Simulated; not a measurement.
## Nudged elastic band run: C$_{2}$H$_{11}$BSi

input.yaml

```yaml
crystal:
  periodic: [false, false, false]
  atoms:
    - { symbol: B, position_ang: [0.930004, -0.295237, 1.118929] }
    - { symbol: C, position_ang: [0.823141, -1.452232, 0.077413] }
    - { symbol: C, position_ang: [1.101362, -1.152033, -1.398955] }
    - { symbol: H, position_ang: [0.454559, -0.422204, 2.223671] }
    - { symbol: H, position_ang: [1.6067, 0.683904, 0.897698] }
    - { symbol: H, position_ang: [-0.963777, 0.932523, 0.455678] }
    - { symbol: Si, position_ang: [-1.994421, 2.007135, 0.352453] }
    - { symbol: H, position_ang: [1.622036, -2.124326, 0.482107] }
    - { symbol: H, position_ang: [-0.098403, -2.046806, 0.206801] }
    - { symbol: H, position_ang: [0.302976, -0.526212, -1.831434] }
    - { symbol: H, position_ang: [1.162082, -2.068625, -2.008415] }
    - { symbol: H, position_ang: [2.047713, -0.601498, -1.525879] }
    - { symbol: H, position_ang: [-2.632039, 1.935397, -0.992584] }
    - { symbol: H, position_ang: [-1.339945, 3.332336, 0.532456] }
    - { symbol: H, position_ang: [-3.022088, 1.798077, 1.41006] }
basis:
  gaussian: { orbitals: def2-SVP }
hamiltonian:
  xc: b3lyp
neb:
  order_check: false
  images: 7
  f_tol: 0.05
  max_iterations: 60
  optimiser: fire
  climbing: immediate
  final_atoms:
    - { symbol: B, position_ang: [0.23873161, 1.06195766, 1.38444945] }
    - { symbol: C, position_ang: [0.44148693, -1.5299883, -0.14102892] }
    - { symbol: C, position_ang: [0.89307541, -1.31761503, -1.58309223] }
    - { symbol: H, position_ang: [0.22366378, 0.44210115, 2.41935778] }
    - { symbol: H, position_ang: [1.31210061, 1.27339799, 0.87657367] }
    - { symbol: H, position_ang: [-0.12803013, -0.65037742, 0.2324126] }
    - { symbol: Si, position_ang: [-1.43725547, 1.93980915, 0.67105521] }
    - { symbol: H, position_ang: [1.2894673, -1.6915431, 0.54074458] }
    - { symbol: H, position_ang: [-0.24304728, -2.38747416, -0.03947495] }
    - { symbol: H, position_ang: [0.03764887, -1.14825826, -2.25614171] }
    - { symbol: H, position_ang: [1.4398684, -2.19774102, -1.95872425] }
    - { symbol: H, position_ang: [1.56363591, -0.44823384, -1.67200252] }
    - { symbol: H, position_ang: [-1.41335206, 2.16700639, -0.80734279] }
    - { symbol: H, position_ang: [-1.52409307, 3.28756294, 1.32846582] }
    - { symbol: H, position_ang: [-2.6940008, 1.19959484, 1.00474726] }
  initial_path:
    images:
      - { positions_ang: [[0.930004, -0.295237, 1.118929], [0.823141, -1.452232, 0.077413], [1.101362, -1.152033, -1.398955], [0.454559, -0.422204, 2.223671], [1.6067, 0.683904, 0.897698], [-0.963777, 0.932523, 0.455678], [-1.994421, 2.007135, 0.352453], [1.622036, -2.124326, 0.482107], [-0.098403, -2.046806, 0.206801], [0.302976, -0.526212, -1.831434], [1.162082, -2.068625, -2.008415], [2.047713, -0.601498, -1.525879], [-2.632039, 1.935397, -0.992584], [-1.339945, 3.332336, 0.532456], [-3.022088, 1.798077, 1.41006]] }
      - { positions_ang: [[0.80195556, -0.14868255, 1.13636499], [0.73526243, -1.3857196, 0.07429561], [1.02850601, -1.09368067, -1.39862245], [0.38080145, -0.34050118, 2.23492599], [1.55727786, 0.73644211, 0.92421909], [-0.79742822, 0.69232932, 0.40551066], [-1.82823299, 1.88820097, 0.36990738], [1.54429864, -2.01995174, 0.49344405], [-0.17075365, -1.99936015, 0.19175342], [0.21625683, -0.52153424, -1.85775008], [1.15052686, -2.01029458, -1.9817375], [1.94312917, -0.50228122, -1.51312179], [-2.43657561, 1.78533269, -0.98021445], [-1.2353546, 3.23250874, 0.51945057], [-2.88976973, 1.6873911, 1.38157349]] }
      - { positions_ang: [[0.67390712, -0.00212811, 1.15380099], [0.64738385, -1.31920719, 0.07117823], [0.95565002, -1.03532834, -1.39828991], [0.3070439, -0.25879837, 2.24618099], [1.50785572, 0.78898023, 0.95074019], [-0.63107945, 0.45213564, 0.35534332], [-1.66204497, 1.76926693, 0.38736176], [1.46656128, -1.91557748, 0.50478111], [-0.2431043, -1.95191429, 0.17670584], [0.12953766, -0.51685648, -1.88406616], [1.13897173, -1.95196416, -1.95506], [1.83854534, -0.40306444, -1.50036458], [-2.24111223, 1.63526837, -0.9678449], [-1.13076421, 3.13268148, 0.50644515], [-2.75745147, 1.5767052, 1.35308699]] }
      - { positions_ang: [[0.54585868, 0.14442634, 1.17123698], [0.55950528, -1.25269479, 0.06806084], [0.88279403, -0.97697601, -1.39795736], [0.23328634, -0.17709555, 2.25743598], [1.45843358, 0.84151834, 0.97726128], [-0.46473067, 0.21194196, 0.30517598], [-1.49585696, 1.6503329, 0.40481614], [1.38882393, -1.81120323, 0.51611816], [-0.31545494, -1.90446844, 0.16165826], [0.04281849, -0.51217871, -1.91038225], [1.12741659, -1.89363374, -1.9283825], [1.73396151, -0.30384766, -1.48760736], [-2.04564884, 1.48520406, -0.95547535], [-1.02617381, 3.03285422, 0.49343972], [-2.6251332, 1.4660193, 1.32460048]] }
      - { positions_ang: [[0.41781024, 0.29098078, 1.18867297], [0.4716267, -1.18618239, 0.06494346], [0.80993804, -0.91862368, -1.39762482], [0.15952879, -0.09539273, 2.26869098], [1.40901144, 0.89405645, 1.00378238], [-0.2983819, -0.02825172, 0.25500864], [-1.32966895, 1.53139886, 0.42227052], [1.31108657, -1.70682897, 0.52745521], [-0.38780559, -1.85702258, 0.14661068], [-0.04390068, -0.50750095, -1.93669833], [1.11586145, -1.83530332, -1.901705], [1.62937769, -0.20463087, -1.47485015], [-1.85018546, 1.33513974, -0.9431058], [-0.92158341, 2.93302697, 0.48043429], [-2.49281494, 1.3553334, 1.29611397]] }
      - { positions_ang: [[0.37304058, 0.483725, 1.23761709], [0.46409176, -1.27213387, 0.01345036], [0.83072239, -1.01837151, -1.44399167], [0.17556254, 0.03898074, 2.30635768], [1.38478373, 0.98889184, 0.9719802], [-0.25579396, -0.18378314, 0.24935963], [-1.35656558, 1.63350144, 0.48446669], [1.30568175, -1.7030075, 0.53077755], [-0.35161602, -1.98963547, 0.10008927], [-0.02351329, -0.66769028, -2.01655917], [1.19686319, -1.92591275, -1.91595981], [1.61294224, -0.26553162, -1.52413824], [-1.74097711, 1.5431064, -0.90916505], [-1.07221083, 3.02166096, 0.69244217], [-2.5431114, 1.31639876, 1.22327229]] }
      - { positions_ang: [[0.32827093, 0.67646922, 1.28656121], [0.45655682, -1.35808534, -0.03804273], [0.85150673, -1.11811935, -1.49035853], [0.19159629, 0.17335421, 2.34402438], [1.36055602, 1.08372722, 0.94017802], [-0.21320602, -0.33931457, 0.24371062], [-1.38346221, 1.73560401, 0.54666287], [1.30027693, -1.69918603, 0.5340999], [-0.31542644, -2.12224837, 0.05356786], [-0.0031259, -0.8278796, -2.09642002], [1.27786493, -2.01652217, -1.93021462], [1.5965068, -0.32643236, -1.57342633], [-1.63176876, 1.75107306, -0.8752243], [-1.22283824, 3.11029496, 0.90445006], [-2.59340787, 1.27746412, 1.15043061]] }
      - { positions_ang: [[0.28350127, 0.86921344, 1.33550533], [0.44902188, -1.44403682, -0.08953582], [0.87229107, -1.21786719, -1.53672538], [0.20763004, 0.30772768, 2.38169108], [1.33632831, 1.1785626, 0.90837584], [-0.17061808, -0.49484599, 0.23806161], [-1.41035884, 1.83770658, 0.60885904], [1.29487211, -1.69536457, 0.53742224], [-0.27923686, -2.25486126, 0.00704646], [0.01726148, -0.98806893, -2.17628086], [1.35886666, -2.10713159, -1.94446944], [1.58007135, -0.3873331, -1.62271443], [-1.52256041, 1.95903973, -0.84128354], [-1.37346566, 3.19892895, 1.11645794], [-2.64370433, 1.23852948, 1.07758893]] }
      - { positions_ang: [[0.23873161, 1.06195766, 1.38444945], [0.44148693, -1.5299883, -0.14102892], [0.89307541, -1.31761503, -1.58309223], [0.22366378, 0.44210115, 2.41935778], [1.31210061, 1.27339799, 0.87657367], [-0.12803013, -0.65037742, 0.2324126], [-1.43725547, 1.93980915, 0.67105521], [1.2894673, -1.6915431, 0.54074458], [-0.24304728, -2.38747416, -0.03947495], [0.03764887, -1.14825826, -2.25614171], [1.4398684, -2.19774102, -1.95872425], [1.56363591, -0.44823384, -1.67200252], [-1.41335206, 2.16700639, -0.80734279], [-1.52409307, 3.28756294, 1.32846582], [-2.6940008, 1.19959484, 1.00474726]] }
```

Command:

```bash
$ dft run input.yaml --threads 2 --pin off --max-ram 3072MiB --backend cpu --events-out ev --progress --plain --runs-dir out
```

Output, in part (warnings, iteration lines, the closing report on the highest movable image, with atoms numbered from 0):

```
NEB end point (image 0): max|allowed force component| = 2.090e-2 eV/Å (the criterion of neb.relax_end_points is 1.000e-2)
NEB end point (image 8): max|allowed force component| = 2.815e-2 eV/Å (the criterion of neb.relax_end_points is 1.000e-2)
NEB iter   1: max|band force component| = 2.303e0 eV/Å  barrier→ = 1.1951 eV  barrier← = 0.9662 eV  CI = image 4  Δτ_max = 0.0430 Å  (221 SCF iters)
NEB iter   2: max|band force component| = 1.097e0 eV/Å  barrier→ = 1.1366 eV  barrier← = 0.9077 eV  CI = image 4  Δτ_max = 0.0602 Å  (186 SCF iters)
NEB iter   3: max|band force component| = 1.566e0 eV/Å  barrier→ = 1.0938 eV  barrier← = 0.8649 eV  CI = image 4  Δτ_max = 0.0071 Å  (187 SCF iters)
NEB iter   4: max|band force component| = 1.198e0 eV/Å  barrier→ = 1.0890 eV  barrier← = 0.8601 eV  CI = image 4  Δτ_max = 0.0124 Å  (151 SCF iters)
NEB iter   5: max|band force component| = 7.831e-1 eV/Å  barrier→ = 1.0817 eV  barrier← = 0.8528 eV  CI = image 4  Δτ_max = 0.0141 Å  (181 SCF iters)
NEB iter   6: max|band force component| = 6.487e-1 eV/Å  barrier→ = 1.0742 eV  barrier← = 0.8452 eV  CI = image 4  Δτ_max = 0.0028 Å  (180 SCF iters)
NEB iter   7: max|band force component| = 6.185e-1 eV/Å  barrier→ = 1.0719 eV  barrier← = 0.8430 eV  CI = image 4  Δτ_max = 0.0056 Å  (145 SCF iters)
NEB iter   8: max|band force component| = 5.791e-1 eV/Å  barrier→ = 1.0677 eV  barrier← = 0.8388 eV  CI = image 4  Δτ_max = 0.0082 Å  (153 SCF iters)
NEB iter   9: max|band force component| = 5.319e-1 eV/Å  barrier→ = 1.0618 eV  barrier← = 0.8329 eV  CI = image 4  Δτ_max = 0.0105 Å  (153 SCF iters)
NEB iter  10: max|band force component| = 5.140e-1 eV/Å  barrier→ = 1.0543 eV  barrier← = 0.8254 eV  CI = image 4  Δτ_max = 0.0128 Å  (153 SCF iters)
NEB iter  11: max|band force component| = 4.914e-1 eV/Å  barrier→ = 1.0455 eV  barrier← = 0.8166 eV  CI = image 4  Δτ_max = 0.0149 Å  (163 SCF iters)
NEB iter  12: max|band force component| = 4.607e-1 eV/Å  barrier→ = 1.0356 eV  barrier← = 0.8067 eV  CI = image 4  Δτ_max = 0.0188 Å  (163 SCF iters)
NEB iter  13: max|band force component| = 4.173e-1 eV/Å  barrier→ = 1.0237 eV  barrier← = 0.7948 eV  CI = image 4  Δτ_max = 0.0233 Å  (163 SCF iters)
NEB iter  14: max|band force component| = 3.596e-1 eV/Å  barrier→ = 1.0100 eV  barrier← = 0.7811 eV  CI = image 4  Δτ_max = 0.0278 Å  (172 SCF iters)
NEB iter  15: max|band force component| = 2.879e-1 eV/Å  barrier→ = 0.9948 eV  barrier← = 0.7658 eV  CI = image 4  Δτ_max = 0.0322 Å  (174 SCF iters)
NEB iter  16: max|band force component| = 2.748e-1 eV/Å  barrier→ = 0.9791 eV  barrier← = 0.7502 eV  CI = image 4  Δτ_max = 0.0025 Å  (173 SCF iters)
NEB iter  17: max|band force component| = 2.480e-1 eV/Å  barrier→ = 0.9780 eV  barrier← = 0.7491 eV  CI = image 4  Δτ_max = 0.0047 Å  (134 SCF iters)
NEB iter  18: max|band force component| = 2.036e-1 eV/Å  barrier→ = 0.9759 eV  barrier← = 0.7470 eV  CI = image 4  Δτ_max = 0.0067 Å  (143 SCF iters)
NEB iter  19: max|band force component| = 1.550e-1 eV/Å  barrier→ = 0.9729 eV  barrier← = 0.7440 eV  CI = image 4  Δτ_max = 0.0081 Å  (148 SCF iters)
NEB iter  20: max|band force component| = 1.372e-1 eV/Å  barrier→ = 0.9692 eV  barrier← = 0.7403 eV  CI = image 4  Δτ_max = 0.0091 Å  (150 SCF iters)
NEB iter  21: max|band force component| = 1.520e-1 eV/Å  barrier→ = 0.9650 eV  barrier← = 0.7361 eV  CI = image 4  Δτ_max = 0.0094 Å  (148 SCF iters)
NEB iter  22: max|band force component| = 1.516e-1 eV/Å  barrier→ = 0.9604 eV  barrier← = 0.7315 eV  CI = image 4  Δτ_max = 0.0110 Å  (151 SCF iters)
NEB iter  23: max|band force component| = 1.615e-1 eV/Å  barrier→ = 0.9552 eV  barrier← = 0.7263 eV  CI = image 4  Δτ_max = 0.0133 Å  (150 SCF iters)
NEB iter  24: max|band force component| = 1.668e-1 eV/Å  barrier→ = 0.9496 eV  barrier← = 0.7207 eV  CI = image 4  Δτ_max = 0.0156 Å  (149 SCF iters)
NEB iter  25: max|band force component| = 1.409e-1 eV/Å  barrier→ = 0.9437 eV  barrier← = 0.7148 eV  CI = image 4  Δτ_max = 0.0181 Å  (154 SCF iters)
NEB iter  26: max|band force component| = 1.089e-1 eV/Å  barrier→ = 0.9376 eV  barrier← = 0.7087 eV  CI = image 4  Δτ_max = 0.0205 Å  (168 SCF iters)
NEB iter  27: max|band force component| = 1.274e-1 eV/Å  barrier→ = 0.9316 eV  barrier← = 0.7027 eV  CI = image 4  Δτ_max = 0.0232 Å  (170 SCF iters)
NEB iter  28: max|band force component| = 1.357e-1 eV/Å  barrier→ = 0.9252 eV  barrier← = 0.6963 eV  CI = image 4  Δτ_max = 0.0288 Å  (171 SCF iters)
NEB iter  29: max|band force component| = 1.487e-1 eV/Å  barrier→ = 0.9181 eV  barrier← = 0.6892 eV  CI = image 4  Δτ_max = 0.0338 Å  (175 SCF iters)
NEB iter  30: max|band force component| = 1.458e-1 eV/Å  barrier→ = 0.9103 eV  barrier← = 0.6814 eV  CI = image 4  Δτ_max = 0.0070 Å  (172 SCF iters)
NEB iter  31: max|band force component| = 2.349e-1 eV/Å  barrier→ = 0.9093 eV  barrier← = 0.6804 eV  CI = image 4  Δτ_max = 0.0025 Å  (151 SCF iters)
NEB iter  32: max|band force component| = 1.362e-1 eV/Å  barrier→ = 0.9090 eV  barrier← = 0.6801 eV  CI = image 4  Δτ_max = 0.0032 Å  (144 SCF iters)
NEB iter  33: max|band force component| = 1.346e-1 eV/Å  barrier→ = 0.9086 eV  barrier← = 0.6797 eV  CI = image 4  Δτ_max = 0.0004 Å  (147 SCF iters)
NEB iter  34: max|band force component| = 1.344e-1 eV/Å  barrier→ = 0.9085 eV  barrier← = 0.6796 eV  CI = image 4  Δτ_max = 0.0008 Å  (124 SCF iters)
NEB iter  35: max|band force component| = 1.339e-1 eV/Å  barrier→ = 0.9084 eV  barrier← = 0.6795 eV  CI = image 4  Δτ_max = 0.0012 Å  (125 SCF iters)
NEB iter  36: max|band force component| = 1.331e-1 eV/Å  barrier→ = 0.9082 eV  barrier← = 0.6793 eV  CI = image 4  Δτ_max = 0.0016 Å  (128 SCF iters)
NEB iter  37: max|band force component| = 1.320e-1 eV/Å  barrier→ = 0.9080 eV  barrier← = 0.6791 eV  CI = image 4  Δτ_max = 0.0004 Å  (129 SCF iters)
NEB iter  38: max|band force component| = 1.318e-1 eV/Å  barrier→ = 0.9080 eV  barrier← = 0.6791 eV  CI = image 4  Δτ_max = 0.0007 Å  (117 SCF iters)
NEB iter  39: max|band force component| = 1.312e-1 eV/Å  barrier→ = 0.9079 eV  barrier← = 0.6790 eV  CI = image 4  Δτ_max = 0.0011 Å  (122 SCF iters)
NEB iter  40: max|band force component| = 1.304e-1 eV/Å  barrier→ = 0.9078 eV  barrier← = 0.6788 eV  CI = image 4  Δτ_max = 0.0015 Å  (123 SCF iters)
NEB iter  41: max|band force component| = 1.293e-1 eV/Å  barrier→ = 0.9076 eV  barrier← = 0.6787 eV  CI = image 4  Δτ_max = 0.0018 Å  (124 SCF iters)
NEB iter  42: max|band force component| = 1.280e-1 eV/Å  barrier→ = 0.9073 eV  barrier← = 0.6784 eV  CI = image 4  Δτ_max = 0.0022 Å  (122 SCF iters)
NEB iter  43: max|band force component| = 1.263e-1 eV/Å  barrier→ = 0.9071 eV  barrier← = 0.6782 eV  CI = image 4  Δτ_max = 0.0028 Å  (122 SCF iters)
NEB iter  44: max|band force component| = 1.242e-1 eV/Å  barrier→ = 0.9067 eV  barrier← = 0.6778 eV  CI = image 4  Δτ_max = 0.0036 Å  (125 SCF iters)
NEB iter  45: max|band force component| = 1.215e-1 eV/Å  barrier→ = 0.9063 eV  barrier← = 0.6774 eV  CI = image 4  Δτ_max = 0.0045 Å  (126 SCF iters)
NEB iter  46: max|band force component| = 1.180e-1 eV/Å  barrier→ = 0.9058 eV  barrier← = 0.6769 eV  CI = image 4  Δτ_max = 0.0056 Å  (129 SCF iters)
NEB iter  47: max|band force component| = 1.136e-1 eV/Å  barrier→ = 0.9052 eV  barrier← = 0.6763 eV  CI = image 4  Δτ_max = 0.0069 Å  (128 SCF iters)
NEB iter  48: max|band force component| = 1.079e-1 eV/Å  barrier→ = 0.9044 eV  barrier← = 0.6755 eV  CI = image 4  Δτ_max = 0.0084 Å  (130 SCF iters)
NEB iter  49: max|band force component| = 1.010e-1 eV/Å  barrier→ = 0.9036 eV  barrier← = 0.6747 eV  CI = image 4  Δτ_max = 0.0101 Å  (139 SCF iters)
NEB iter  50: max|band force component| = 9.235e-2 eV/Å  barrier→ = 0.9025 eV  barrier← = 0.6736 eV  CI = image 4  Δτ_max = 0.0120 Å  (137 SCF iters)
NEB iter  51: max|band force component| = 8.196e-2 eV/Å  barrier→ = 0.9014 eV  barrier← = 0.6725 eV  CI = image 4  Δτ_max = 0.0139 Å  (138 SCF iters)
NEB iter  52: max|band force component| = 6.959e-2 eV/Å  barrier→ = 0.9001 eV  barrier← = 0.6712 eV  CI = image 4  Δτ_max = 0.0158 Å  (141 SCF iters)
NEB iter  53: max|band force component| = 5.791e-2 eV/Å  barrier→ = 0.8987 eV  barrier← = 0.6698 eV  CI = image 4  Δτ_max = 0.0175 Å  (145 SCF iters)
NEB iter  54: max|band force component| = 5.406e-2 eV/Å  barrier→ = 0.8971 eV  barrier← = 0.6682 eV  CI = image 4  Δτ_max = 0.0189 Å  (144 SCF iters)
NEB iter  55: max|band force component| = 4.928e-2 eV/Å  barrier→ = 0.8954 eV  barrier← = 0.6665 eV  CI = image 4  Δτ_max = 0.0000 Å  (324 SCF iters)
Total energy: -10801.77299688 eV, -396.9578359307 hartree
Atom 0 at     0.283930     0.296095     1.058482 Å, force    -0.005046    -0.017692    -0.027124 eV/Å
Atom 1 at     0.507632    -1.209327     0.053798 Å, force    -0.004359     0.006939     0.002136 eV/Å
Atom 2 at     0.871126    -0.984724    -1.411528 Å, force     0.017937    -0.006218     0.004642 eV/Å
Atom 3 at     0.054764    -0.052254     2.189795 Å, force    -0.008141     0.012489    -0.018016 eV/Å
Atom 4 at     1.243779     0.966959     0.774514 Å, force    -0.031419     0.010643    -0.048867 eV/Å
Atom 5 at    -0.466624    -0.128121     0.168185 Å, force    -0.035465     0.019480    -0.004056 eV/Å
Atom 6 at    -1.319422     1.586062     0.530783 Å, force    -0.004460     0.003993     0.006781 eV/Å
Atom 7 at     1.361601    -1.578842     0.635676 Å, force     0.003891     0.000082     0.005915 eV/Å
Atom 8 at    -0.297778    -1.953464     0.166316 Å, force     0.007052     0.009957     0.004421 eV/Å
Atom 9 at     0.024059    -0.573498    -1.986415 Å, force     0.010718    -0.013942    -0.003840 eV/Å
Atom 10 at     1.169657    -1.926140    -1.899712 Å, force     0.010405    -0.014790     0.018122 eV/Å
Atom 11 at     1.704630    -0.272011    -1.505788 Å, force     0.013358    -0.014723    -0.007046 eV/Å
Atom 12 at    -1.809270     1.478651    -0.882765 Å, force     0.015964     0.021187    -0.000263 eV/Å
Atom 13 at    -0.818505     2.980113     0.703966 Å, force     0.001472    -0.005581     0.049152 eV/Å
Atom 14 at    -2.509680     1.370701     1.404690 Å, force     0.008093    -0.011825     0.018043 eV/Å
Dipole moment:     0.040306    -0.318114    -0.245010 e Å
```

The run converged. The order of the stationary point at the top wasn't checked. The orbitals stay closed-shell, which can raise the energy where a bond breaks towards radicals; this wasn't checked here.

Final band (atoms are numbered from 1 in the order of the input):

```json
{"image": "0", "path coordinate (Å)": "0.00", "energy (kJ/mol)": "0.0", "B1–C2 (Å)": "1.56", "H6–Si7 (Å)": "1.49", "B1–Si7 (Å)": "3.80"}
{"image": "1", "path coordinate (Å)": "0.71", "energy (kJ/mol)": "1.0", "B1–C2 (Å)": "1.57", "H6–Si7 (Å)": "1.50", "B1–Si7 (Å)": "3.40"}
{"image": "2", "path coordinate (Å)": "1.41", "energy (kJ/mol)": "5.3", "B1–C2 (Å)": "1.58", "H6–Si7 (Å)": "1.50", "B1–Si7 (Å)": "3.00"}
{"image": "3", "path coordinate (Å)": "2.13", "energy (kJ/mol)": "19.5", "B1–C2 (Å)": "1.61", "H6–Si7 (Å)": "1.54", "B1–Si7 (Å)": "2.51"}
{"image": "4", "path coordinate (Å)": "2.85", "energy (kJ/mol)": "86.4", "B1–C2 (Å)": "1.82", "H6–Si7 (Å)": "1.95", "B1–Si7 (Å)": "2.12"}
{"image": "5", "path coordinate (Å)": "3.48", "energy (kJ/mol)": "41.9", "B1–C2 (Å)": "2.24", "H6–Si7 (Å)": "2.37", "B1–Si7 (Å)": "2.03"}
{"image": "6", "path coordinate (Å)": "4.12", "energy (kJ/mol)": "26.7", "B1–C2 (Å)": "2.61", "H6–Si7 (Å)": "2.60", "B1–Si7 (Å)": "2.03"}
{"image": "7", "path coordinate (Å)": "4.76", "energy (kJ/mol)": "23.1", "B1–C2 (Å)": "2.78", "H6–Si7 (Å)": "2.74", "B1–Si7 (Å)": "2.02"}
{"image": "8", "path coordinate (Å)": "5.41", "energy (kJ/mol)": "22.1", "B1–C2 (Å)": "3.01", "H6–Si7 (Å)": "2.94", "B1–Si7 (Å)": "2.02"}
```

Run time: 9.2 min on 2 threads of Intel(R) Xeon(R) 6975P-C (Granite Rapids), on a shared host, peak memory 0.29 GiB.
